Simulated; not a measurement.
Consider the formal exchange of groups at a B–C bond: `BC([SiH3])C#C` + `[CH3][GeH3]` → `B[CH2][GeH3]` + `C#CC[SiH3]`.

Calculated with an electronic-structure code (gas phase, PBE0-D4/def2-TZVP geometries, no zero-point term in ΔE). CBS: MP2 limit from def2 TZ/QZ plus the TZ coupled-cluster correction, frozen cores. DFT in def2-TZVPP. B3LYP here is the variant with VWN-RPA as its local correlation; programs differ in this. For Ge outer-core shells are correlated without core-valence functions, which leaves a few kJ/mol of doubt a bond. Scalar relativity is left out up to krypton.

Q: Is it downhill or uphill in electronic energy at CCSD(T)/CBS, and by how much? (Estimate.)

A: the program gave: Nearly level: ΔE = -0.02 eV.

Q: What do these levels give: r2SCAN-D4, PBE, PBE0, B3LYP, CCSD(T)/def2-TZVPP, SCS-MP2/def2-QZVPP? (Estimate.)

A: The calculation gave: r2SCAN-D4 -0.01, PBE -0.02, PBE0 -0.03, B3LYP -0.04, CCSD(T)/def2-TZVPP -0.02, SCS-MP2/def2-QZVPP -0.01 eV.

Largest T1 diagnostic among the species: 0.013.

In def2-TZVPP, CCSD(T) changes the Hartree–Fock value by +0.04 eV (the triples alone add +0.01 eV) and MP2 changes it by +0.06 eV.

Wall-clock times of runs on species here (8 to 12 atoms): PBE0-D4/def2-TZVPP single point (4 runs), 1.1 to 2.8 s each on 2 to 4 threads; PBE0-D4/def2-TZVP vibrational analysis (3 runs), 84 s to 1.9 min each on 2 threads. They ran on various AMD EPYC and Arm Neoverse processors (where recorded). Some hosts were shared with other jobs. The program was a development build.
